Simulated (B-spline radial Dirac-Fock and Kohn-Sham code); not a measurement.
## Photoemission from Bk⁴⁺ at 12000 eV, detector at θ = 54.7°, φ = 0°

System: berkelium as Bk⁴⁺ in the configuration [Rn] 5f7. Model: Dirac-Hartree-Slater photoionisation with a Latter tail; cross sections with all multipoles, angular parameters from the dipole term and its interference with E2. Program: an atomic code on a B-spline grid. Thresholds are orbital energies of the model. For linearly polarised light dσ/dΩ = σ/(4π) [1 + β P₂(cos θ) + (δ + γ cos²θ) sin θ cos φ], with θ from the polarisation vector and φ the angle between the beam and the projection of the electron momentum on the plane normal to the polarisation. The dipole factor is 1 + βP₂ and the non-dipole term is the rest of the bracket. Open shells are filled statistically over j.

Input file task.json (cfg lists n, l and occupation; rrms is the nuclear radius in fm):

```json
{"items": [{
  "Z": 97,
  "q": 4,
  "cfg": [[1, 0, 2], [2, 0, 2], [2, 1, 6], [3, 0, 2], [3, 1, 6], [3, 2, 10], [4, 0, 2], [4, 1, 6], [4, 2, 10], [4, 3, 14], [5, 0, 2], [5, 1, 6], [5, 2, 10], [5, 3, 7], [6, 0, 2], [6, 1, 6]],
  "A": 247,
  "rrms": 5.8153,
  "do": "xps",
  "hv": [80, 85.0, 117.0, 149.0, 150, 235.0, 286.0, 347.0, 400, 439.0, 467.0, 598.0, 771.0, 800, 1000, 1040.0, 1560.0, 3760.0, 4330.0, 5414.7, 6000, 6730.0, 7160.0, 8220.0, 8790.0, 9560.0, 12000, 12400.0, 12600.0]
}]}
```

Command: `python xray2_run.py task.json out`

```csv
subshell,threshold (eV),σ (kb),β,γ,δ,dipole factor,non-dipole term,dσ/dΩ (kb/sr)
3s,6568.8,4.05,1.76,0.40,-0.009,1.002,+0.102,0.356
3p1/2,6194.9,6.07,1.57,0.04,-0.005,1.001,+0.005,0.486
3p3/2,5013.3,11.2,1.67,0.06,0.037,1.001,+0.048,0.936
3d3/2,4411.7,8.12,1.34,1.00,0.163,1.001,+0.407,0.910
3d5/2,4178.4,10.1,1.22,1.15,0.167,1.001,+0.450,1.16
4s,1774.0,1.28,1.79,-0.05,-0.010,1.002,-0.022,0.0994
4p1/2,1599.4,1.68,1.66,0.21,-0.009,1.001,+0.049,0.140
4p3/2,1281.2,2.92,1.77,0.33,0.034,1.002,+0.117,0.260
4d3/2,1000.8,1.84,1.40,1.29,0.134,1.001,+0.461,0.214
4d5/2,943.0,2.28,1.21,1.35,0.153,1.001,+0.494,0.272
4f5/2,572.3,0.325,0.83,1.76,0.411,1.001,+0.817,0.0470
4f7/2,556.4,0.385,0.78,1.75,0.430,1.001,+0.829,0.0560
5s,445.4,0.359,1.79,-0.11,-0.010,1.002,-0.038,0.0276
5p1/2,373.8,0.437,1.67,0.27,-0.010,1.001,+0.064,0.0371
5p3/2,292.7,0.735,1.78,0.39,0.033,1.002,+0.134,0.0664
5d3/2,186.2,0.389,1.40,1.35,0.128,1.001,+0.471,0.0456
5d5/2,173.9,0.478,1.20,1.39,0.150,1.001,+0.502,0.0571
5f5/2,56.72,0.0220,0.82,1.76,0.406,1.001,+0.812,0.00317
5f7/2,54.85,0.0256,0.77,1.75,0.425,1.001,+0.824,0.00371
6s,104.2,0.0786,1.79,-0.12,-0.010,1.002,-0.041,0.00601
6p1/2,81.60,0.0835,1.67,0.28,-0.010,1.001,+0.068,0.00711
6p3/2,66.65,0.131,1.79,0.41,0.033,1.002,+0.138,0.0119
```

Values without a named source are computed, but for edge energies of neutral atoms, which are taken from tables.
